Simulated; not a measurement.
Born–Oppenheimer molecular dynamics of BrFGeH4 (7 atoms, charge 0, multiplicity 1). It starts at the highest image of a converged band, a first-order saddle point between two minima.

These are results of RKS PBE-D4/def2-SVP, not measurements.

* ensemble: NVE (velocity Verlet)
* time step: 0.5 fs
* steps asked: 200
* starting velocities drawn for: 100 K
* seed: 11908

First frame:

```xyz
7
Properties=species:S:1:pos:R:3
Ge -0.174 0.073 -0.063
H 0.068 -0.641 1.559
H 1.304 0.549 -0.018
F -0.882 1.437 -0.922
H -0.580 -1.234 -0.768
Br -2.442 0.318 1.568
H -0.875 -0.383 1.794
```

Task: What does the run give?

Result: The run went to its last step.

```yaml
steps_done: 200
time_covered: 100 fs
mean_temperature_over_the_second_half: 2297 K
spread_of_the_potential_energy_over_the_second_half: 37.2 meV per atom
mean_potential_energy_of_the_second_half_above_the_start: -202.8 meV per atom
```

The conserved energy stayed within 0.17 meV per atom of its start (net change 0.053 meV per atom), so the integration is sound. The kinetic energy rose, since the run started high on the potential surface and went downhill. It ends in pieces (BrFGeH2 + H2), so much of that is their flight and rotation, not heat. A run of 0.1 ps of so small a system gives no equilibrium averages. The orbitals stay closed-shell, which can raise the energy where a bond breaks towards radicals; this wasn't checked here.

Task: What happens to the structure?

Result: Between its relaxed ends the band would form Ge1–Br6, H2–H7 and break Ge1–H2, Br6–H7. These pairs go: Ge1–Br6 2.80 → 2.18 Å, H2–H7 1.01 → 0.82 Å, Ge1–H2 1.79 → 7.92 Å, Br6–H7 1.73 → 7.98 Å. In the last frame they stand as after the step (other bonds may differ from the relaxed reactants and products). It ends as BrFGeH2 + H2. Pairs count as bonded within 1.25 times the sum of covalent radii (0.12 Å more for H–H). The details hang on the random start.

Task: How do temperature and energy run in time?

Result: 
```json
{"time (fs)": "0", "T (K)": "100", "potential energy less start (eV)": "0.000", "conserved less start (meV/atom)": "0.00"}
{"time (fs)": "3", "T (K)": "59", "potential energy less start (eV)": "0.027", "conserved less start (meV/atom)": "0.03"}
{"time (fs)": "6", "T (K)": "52", "potential energy less start (eV)": "0.031", "conserved less start (meV/atom)": "0.02"}
{"time (fs)": "9", "T (K)": "65", "potential energy less start (eV)": "0.023", "conserved less start (meV/atom)": "0.01"}
{"time (fs)": "12", "T (K)": "30", "potential energy less start (eV)": "0.045", "conserved less start (meV/atom)": "0.03"}
{"time (fs)": "15", "T (K)": "50", "potential energy less start (eV)": "0.032", "conserved less start (meV/atom)": "0.02"}
{"time (fs)": "18", "T (K)": "93", "potential energy less start (eV)": "0.005", "conserved less start (meV/atom)": "0.01"}
{"time (fs)": "21", "T (K)": "88", "potential energy less start (eV)": "0.008", "conserved less start (meV/atom)": "0.03"}
{"time (fs)": "24", "T (K)": "188", "potential energy less start (eV)": "-0.057", "conserved less start (meV/atom)": "0.01"}
{"time (fs)": "27", "T (K)": "340", "potential energy less start (eV)": "-0.155", "conserved less start (meV/atom)": "0.04"}
{"time (fs)": "30", "T (K)": "648", "potential energy less start (eV)": "-0.354", "conserved less start (meV/atom)": "0.01"}
{"time (fs)": "33", "T (K)": "963", "potential energy less start (eV)": "-0.557", "conserved less start (meV/atom)": "0.08"}
{"time (fs)": "36", "T (K)": "1326", "potential energy less start (eV)": "-0.793", "conserved less start (meV/atom)": "-0.05"}
{"time (fs)": "39", "T (K)": "1611", "potential energy less start (eV)": "-0.977", "conserved less start (meV/atom)": "-0.07"}
{"time (fs)": "42", "T (K)": "1796", "potential energy less start (eV)": "-1.095", "conserved less start (meV/atom)": "0.07"}
{"time (fs)": "45", "T (K)": "2001", "potential energy less start (eV)": "-1.228", "conserved less start (meV/atom)": "0.05"}
{"time (fs)": "48", "T (K)": "2254", "potential energy less start (eV)": "-1.393", "conserved less start (meV/atom)": "-0.15"}
{"time (fs)": "51", "T (K)": "2432", "potential energy less start (eV)": "-1.508", "conserved less start (meV/atom)": "-0.14"}
{"time (fs)": "54", "T (K)": "2545", "potential energy less start (eV)": "-1.580", "conserved less start (meV/atom)": "0.05"}
{"time (fs)": "57", "T (K)": "2662", "potential energy less start (eV)": "-1.656", "conserved less start (meV/atom)": "0.07"}
{"time (fs)": "60", "T (K)": "2742", "potential energy less start (eV)": "-1.708", "conserved less start (meV/atom)": "-0.06"}
{"time (fs)": "63", "T (K)": "2764", "potential energy less start (eV)": "-1.722", "conserved less start (meV/atom)": "-0.11"}
{"time (fs)": "66", "T (K)": "2711", "potential energy less start (eV)": "-1.687", "conserved less start (meV/atom)": "-0.01"}
{"time (fs)": "69", "T (K)": "2646", "potential energy less start (eV)": "-1.645", "conserved less start (meV/atom)": "0.07"}
{"time (fs)": "72", "T (K)": "2621", "potential energy less start (eV)": "-1.630", "conserved less start (meV/atom)": "-0.09"}
{"time (fs)": "75", "T (K)": "2513", "potential energy less start (eV)": "-1.560", "conserved less start (meV/atom)": "-0.16"}
{"time (fs)": "78", "T (K)": "2275", "potential energy less start (eV)": "-1.406", "conserved less start (meV/atom)": "-0.03"}
{"time (fs)": "81", "T (K)": "1978", "potential energy less start (eV)": "-1.213", "conserved less start (meV/atom)": "0.11"}
{"time (fs)": "84", "T (K)": "1739", "potential energy less start (eV)": "-1.059", "conserved less start (meV/atom)": "0.05"}
{"time (fs)": "87", "T (K)": "1641", "potential energy less start (eV)": "-0.997", "conserved less start (meV/atom)": "-0.14"}
{"time (fs)": "90", "T (K)": "1632", "potential energy less start (eV)": "-0.991", "conserved less start (meV/atom)": "-0.11"}
{"time (fs)": "93", "T (K)": "1751", "potential energy less start (eV)": "-1.066", "conserved less start (meV/atom)": "0.08"}
{"time (fs)": "96", "T (K)": "2042", "potential energy less start (eV)": "-1.255", "conserved less start (meV/atom)": "0.06"}
{"time (fs)": "99", "T (K)": "2351", "potential energy less start (eV)": "-1.455", "conserved less start (meV/atom)": "-0.07"}
```

Run time: 2.4 min on 2 threads of Intel(R) Xeon(R) 6975P-C (Granite Rapids), on a shared host, peak memory 0.16 GiB.
